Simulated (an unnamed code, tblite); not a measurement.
Cost and result up the ladder for Mo2(OMe)6 (C6H18Mo2O6) (32 atoms). Total charge 0; singlet. Geometry: r2SCAN-D4/def2-SVP.

```xyz
32

Mo   -0.087   -1.348    0.412
O    -1.915   -1.770    0.202
C    -3.039   -1.178   -0.393
O     0.495   -1.199    2.208
C     0.922   -0.172    3.061
O     1.110   -2.250   -0.736
C     1.836   -1.952   -1.898
Mo    0.014    0.733   -0.332
O     1.838    1.204   -0.148
C     3.014    0.611    0.338
O    -0.592    0.402   -2.119
C    -0.705    1.482   -3.020
O    -1.183    1.681    0.786
C    -2.003    1.404    1.891
H    -3.111   -1.468   -1.457
H    -3.951   -1.523    0.125
H    -3.001   -0.073   -0.343
H     0.924    0.817    2.562
H     1.946   -0.381    3.420
H     0.259   -0.113    3.943
H     2.751   -2.570   -1.927
H     2.129   -0.885   -1.941
H     1.235   -2.176   -2.797
H     2.870   -0.459    0.582
H     3.354    1.135    1.250
H     3.814    0.694   -0.418
H    -1.748    1.572   -3.372
H    -0.415    2.457   -2.574
H    -0.058    1.309   -3.899
H    -2.066    0.319    2.101
H    -3.023    1.783    1.703
H    -1.613    1.912    2.791
```

The unnamed code on 4 threads of AMD EPYC 9R45 on a shared host; xTB runs through tblite. Times are rough, summed over both states, and most runs start from the orbitals of an earlier one. No level here is sound enough to serve as a yardstick. The other state is a triplet.

In the def2 sets Mo takes a core potential; there is no spin–orbit coupling. The xTB rows come from tblite.

xTB has no spin-polarisation term.

| level | functions | wall time | vertical triplet (eV) | remarks |
| --- | --- | --- | --- | --- |
| GFN2-xTB | 84 | – | 2.13 | – |
| GFN1-xTB | 102 | – | 2.74 | – |
| PBE-D4/def2-SVP | 320 | 26 s | 2.86 | restricted SCF unstable in HF (singlet) |
| PBE0-D4/def2-SVP | 320 | 50 s | 2.58 | restricted SCF unstable in HF (singlet) |
| r2SCAN-D4/def2-SVP (with forces) | 320 | 54 s | 2.75 | restricted SCF unstable in HF (singlet) |
